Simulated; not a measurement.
Total energies of the cluster GeC₃ (the lowest singlet isomer of a short search) from the program at PBE-D4/def2-TZVP, gas phase (1 Eh = 27.2114 eV = 2625.5 kJ/mol). The reference geometry is relaxed at PBE-D4/def2-TZVP.

```xyz
4

Ge   -0.387   -1.211    1.081
C     0.323    0.997   -0.893
C     0.473    0.423    0.418
C    -0.408   -0.208   -0.606
```

| state | geometry | energy (Eh) |
| --- | --- | --- |
| charge 0 singlet | reference | -2190.67734 |
| charge 1 doublet | reference | -2190.36235 |
| charge 0 triplet | relaxed at PBE-D4/def2-TZVP | -2190.65952 |
| charge 0 quintet | relaxed at PBE-D4/def2-TZVP | -2190.53975 |
| free Ge atom (triplet) | – | -2076.60177 |
| free C atom (triplet) | – | -37.79597 |

Work out the vertical ionisation energy to the doublet.

E(charge 1 doublet) − E(charge 0 singlet) = -2190.36235 − (-2190.67734) = 0.31499 Eh = 8.57 eV. For comparison, −ε of the highest occupied level is 5.31 eV at this level, 3.26 eV less.

Which of the charge 0 states is lowest, and how far above it are the others?

The singlet. triplet: -2190.65952 − (-2190.67734) = 0.01782 Eh = 46.8 kJ/mol; quintet: -2190.53975 − (-2190.67734) = 0.13759 Eh = 361.2 kJ/mol.

What is the binding energy per atom against free atoms?

Atoms: 1 × (-2076.60177) + 3 × (-37.79597) = -2189.98968 Eh. Binding: -2189.98968 − (-2190.67734) = 0.68766 Eh = 18.71 eV, or 4.68 eV for each of 4 atoms (no zero-point energy, no counterpoise term).

The structure comes from a short search, and lower isomers may exist.

Time and hardware: 4 timed runs behind this (PBE-D4/def2-TZVP single point; inputs of 4 atoms) took 1.1 to 1.8 s of wall time each, on 4 threads of Arm Neoverse V1. Launch command: `dft run in.yaml --threads 4 --pin off --events-out ev --progress --plain --max-ram 3916MiB`. The hosts were shared, and the program was a development build.
